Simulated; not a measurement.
`CC([SiH3])CCl`, relaxed with RKS PBE0-D4/def2-TZVP in the Gaussian-basis code of the program from a PBE-D4/def2-SVP geometry. The force threshold is 0.005 eV/Å; the program also tests the step.

The species carries charge 0 and has multiplicity 1.

Start:

```xyz
14

C     0.258    1.292    0.773
C    -0.238    0.250   -0.241
Si    1.219   -0.733   -1.001
C    -1.265   -0.712    0.339
Cl   -2.775    0.134    0.906
H    -0.598    1.863    1.187
H     0.961    2.012    0.310
H     0.782    0.809    1.625
H    -0.713    0.774   -1.102
H     0.716   -1.704   -2.037
H     1.946   -1.503    0.070
H     2.181    0.226   -1.649
H    -1.604   -1.460   -0.404
H    -0.870   -1.250    1.225
```

```csv
step,energy (eV),largest force (eV/Å),largest move (Å)
1,-23648.7599,0.555,0.000
2,-23648.8087,0.173,0.027
3,-23648.8139,0.064,0.019
4,-23648.8142,0.042,0.005
5,-23648.8142,0.004,0.003
```

End:

```xyz
14

C     0.259    1.277    0.764
C    -0.243    0.253   -0.249
Si    1.200   -0.718   -0.991
C    -1.252   -0.709    0.335
Cl   -2.751    0.111    0.891
H    -0.571    1.859    1.171
H     0.967    1.973    0.309
H     0.765    0.787    1.602
H    -0.718    0.776   -1.089
H     0.713   -1.684   -2.013
H     1.907   -1.473    0.079
H     2.156    0.225   -1.627
H    -1.578   -1.452   -0.392
H    -0.853   -1.225    1.211
```

Hardware: 4 threads of an Arm Neoverse V2 on a shared host. Wall time 22 s, peak host memory 0.67 GiB.
